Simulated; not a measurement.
CH3F2GaO can be A, `C[O][Ga]([F])[F]`, or B, `FC(F)[O][GaH2]`.

Calculated with an electronic-structure code (gas phase, PBE0-D4/def2-TZVP geometries, no zero-point term in ΔE). CCSD(T)/CBS adds triple-zeta CCSD(T) − MP2 to the extrapolated MP2 energy (def2 sets, frozen cores). Functionals use def2-TZVPP. B3LYP here is the variant with VWN-RPA as its local correlation; programs differ in this. For Ga outer-core shells are correlated without core-valence functions, which leaves a few kJ/mol of doubt a bond. Scalar relativity is left out up to krypton. Each species was taken in one conformer, which may not be the lowest. Close contacts that the SMILES don't draw, and that count in the energies: Ga···F 2.23 Å in `FC(F)[O][GaH2]`.

(1) Which isomer does CCSD(T)/CBS put lower? Give the gap. (An estimate is asked.)

(2) Give E(B) − E(A) in kcal/mol with B3LYP-D4, PBE-D4, HF/def2-TZVPP, r2SCAN-D4, PBE0-D4, B3LYP, CCSD(T)/def2-TZVPP. (An estimate is asked.)

(3) Does the order hold for the free energy at 298.15 K (harmonic terms from PBE0-D4)? (Estimate.)

Largest T1 diagnostic: 0.014.

Answers

(1) The program gave: A, by 50.7 kcal/mol.

(2) The calculation gave: B3LYP-D4 47.9, PBE-D4 44.4, HF/def2-TZVPP 50.4, r2SCAN-D4 45.5, PBE0-D4 45.2, B3LYP 48.4, CCSD(T)/def2-TZVPP 50.2. None reverses the order clearly.

(3) The program gave: Yes: G(B) − G(A) = +48.1 kcal/mol, for one conformer each. Modes under 60 cm⁻¹, often nearly free rotors, make the harmonic entropy too high.

At CCSD(T), def2-SVP lies −3.4 kcal/mol from the extrapolated value and def2-TZVPP −0.5 kcal/mol. Leaving LDA and LC-ωPBE aside and taking each functional with its dispersion term where it has one, the values, not all of them listed here, spread over 7.4 kcal/mol, from B97M-V to B2PLYP. LDA lies −7.5 kcal/mol from PBE without D4.

Wall-clock times of runs on species here (8 atoms): LC-wPBE/def2-TZVPP single point (2 runs), 1.8 to 6.5 s each; PBE0-D4/def2-TZVPP single point (2 runs), 1.9 to 7 s each; B3LYP-D4/def2-TZVPP single point (2 runs), 3 to 11 s each; B97M-V/def2-TZVPP single point (2 runs), 6 to 15 s each; PBE0-D4/def2-TZVP relaxation (2 runs), 38 s to 2 min each; PBE0-D4/def2-TZVP vibrational analysis (2 runs), 91 s to 5.2 min each. They ran on 4 threads of Arm Neoverse V2 (where recorded). Some hosts were shared, so the times are rough. The program was a development build.
